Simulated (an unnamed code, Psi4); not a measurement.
Interaction energy of C3H6O ··· H2Se (SMILES CC(C)=O and [SeH2]). Monomers: optimised at B3LYP-D3(BJ) (def2-TZVP), held rigid. Orientation: a random orientation, not optimised. Only R, the distance of the centres of mass, is varied, so the lowest point isn't the relaxed dimer.

Geometry at R = 5.40 Å (first 10 atoms: monomer A):
```
13

C     -1.2833     0.0221    -0.1718
C     -0.0076    -0.2114     0.6069
C      1.2869     0.0787    -0.1199
O     -0.0219    -0.6077     1.7489
H     -1.3427     1.0654    -0.4922
H     -2.1463    -0.2234     0.4423
H     -1.2889    -0.5878    -1.0787
H      2.1343    -0.1246     0.5304
H      1.3113     1.1224    -0.4434
H      1.3581    -0.5336    -1.0225
Se    -1.8099    -0.9171     5.5639
H     -1.1159    -0.9030     4.2676
H     -2.4612    -2.1948     5.2387
```

SAPT0/jun-cc-pVDZ, frozen core (Psi4); PBE/def2-TZVP, counterpoise-corrected (Psi4); PBE0/def2-TZVP, counterpoise-corrected (Psi4); CCSD(T)/aug-cc-pVDZ = CCSD(T) on RHF/aug-cc-pVDZ, cores with 3d frozen, counterpoise-corrected run with the unnamed code.

Cost and agreement with CCSD(T)/aug-cc-pVDZ over the 12 points of the scan, with CCSD(T)/aug-cc-pVDZ as yardstick. Costs are rough ratios of core time within Psi4 on shared cores, each with its mean field (Kohn-Sham runs search longer for lower solutions than correlated ones do); the miss is the largest difference from CCSD(T) of the interaction energy, in kJ/mol.

Question: Which is the cheapest of these levels that stays within 0.89 kJ/mol of CCSD(T)/aug-cc-pVDZ?

Answer: PBE0/def2-TZVP.

```
level              relative cost  largest difference
-----------------  -------------  ------------------
SAPT0/jun-cc-pVDZ              1                3.31
PBE/def2-TZVP                  2                0.91
PBE0/def2-TZVP                 2                0.88
```

Costs within a factor of two of each other count as equal.
